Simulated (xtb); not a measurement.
H3O3Si, charge +1, triplet, at a GFN2-xTB geometry of the parent state (a state made from the parent by changing its charge; the spin is typed, not shown lowest); GFN1-xTB in xtb.

The xtb input:
```
$ xtb mol.xyz --gfn 1 --chrg 1 --uhf 2 --json

# file mol.xyz
7

O     -0.84317475    -0.87603590    -0.91455838
Si    -0.16941596    -0.08038194     0.34291190
O     -0.28508537     1.51773913    -0.03316397
O      1.37066024    -0.57947772     0.49097699
H     -1.58178239    -0.47345656    -1.36288875
H      0.23413609     2.15205276     0.45211068
H      1.78026866    -1.05105329    -0.23602572
```

### Question
Write the output that xtb gives for this input, abridged.

### Answer

```
   ID    Z sym.   atoms
    1    8 O      1, 3, 4
    2   14 Si     2
    3    1 H      5-7

           -------------------------------------------------
          |                Calculation Setup                |
           -------------------------------------------------

           -------------------------------------------------
          |                 G F N 1 - x T B                 |
           -------------------------------------------------

          ...................................................
          :                      SETUP                      :
          :.................................................:
          :  # basis functions                  28          :
          :  # atomic orbitals                  27          :
          :  # shells                           15          :
          :  # electrons                        24          :
          :  # halogen bonds                     0          :
          :  max. iterations                   250          :
          :  Hamiltonian                  GFN1-xTB          :
          :  restarted?                      false          :
          :  GBSA solvation                  false          :
          :  PC potential                    false          :
          :  electronic temp.          300.0000000     K    :
          :  accuracy                    1.0000000          :
          :  -> integral cutoff          0.2500000E+02      :
          :  -> integral neglect         0.1000000E-07      :
          :  -> SCF convergence          0.1000000E-05 Eh   :
          :  -> wf. convergence          0.2000000E-04 e    :
          :  Broyden damping             0.4000000          :
          :  net charge                          1          :
          :  unpaired electrons                  2          :
          ...................................................

 iter      E             dE          RMSdq      gap      omega  full diag
   1    -17.1257518 -0.171258E+02  0.694E+00    6.49       0.0  T
   2    -16.9812743  0.144477E+00  0.539E+00    5.85       1.0  T
   3    -17.0863608 -0.105086E+00  0.376E+00    5.85       1.0  T
   4    -17.1103188 -0.239580E-01  0.230E+00    5.96       1.0  T
   5    -17.1238072 -0.134884E-01  0.192E+00    5.95       1.0  T
   6    -17.1175317  0.627552E-02  0.188E+00    5.98       1.0  T
   7    -17.1364258 -0.188941E-01  0.163E+00    5.96       1.0  T
   8    -17.1419755 -0.554970E-02  0.145E+00    6.01       1.0  T
[...]
         :: total energy             -17.064632267845 Eh    ::
[...]
        19                         -0.1708774              -4.6498
        20                         -0.0324133              -0.8820
        21                         -0.0211703              -0.5761
        22                          0.1196403               3.2556
        23                          0.1783443               4.8530
        24                          0.2154177               5.8618
       ...                                ...                  ...
        27                          1.0396105              28.2892
      -------------------------------------------------------------
                  HL-Gap            0.2206053 Eh            6.0030 eV
             Fermi-level           -0.6160842 Eh          -16.7645 eV

  Mulliken/CM5 charges         n(s)   n(p)   n(d)
     1O    -0.35720 -0.53134   1.690  4.667  0.000
     2Si    0.70885  0.67875   1.065  1.172  1.054
     3O    -0.33899 -0.51349   1.701  4.638  0.000
     4O    -0.32278 -0.49378   1.699  4.624  0.000
     5H     0.43335  0.61774   0.567  0.000  0.000
     6H     0.43508  0.61815   0.565  0.000  0.000
     7H     0.44169  0.62397   0.558  0.000  0.000

Wiberg/Mayer (AO) data.
largest (>0.10) Wiberg bond orders for each atom

 ---------------------------------------------------------------------------
     #   Z sym  total        # sym  WBO       # sym  WBO       # sym  WBO
 ---------------------------------------------------------------------------
     1   8 O    2.075 --     2 Si   1.240     5 H    0.772
     2  14 Si   3.810 --     1 O    1.240     3 O    1.219     4 O    1.215
     3   8 O    2.134 --     2 Si   1.219     6 H    0.766     4 O    0.123
     4   8 O    2.138 --     2 Si   1.215     7 H    0.758     3 O    0.123
     5   1 H    0.824 --     1 O    0.772
     6   1 H    0.819 --     3 O    0.766
     7   1 H    0.815 --     4 O    0.758
 ---------------------------------------------------------------------------

Topologies differ in total number of bonds
Writing topology from bond orders to xtbtopo.mol

 dipole moment from electron density (au)
     X       Y       Z
   0.2361   0.5729  -0.3973  total (Debye):    1.871

           -------------------------------------------------
          | TOTAL ENERGY              -17.064632267845 Eh   |
          | GRADIENT NORM               0.047904629561 Eh/α |
          | HOMO-LUMO GAP               6.002975161504 eV   |
           -------------------------------------------------

normal termination of xtb
```
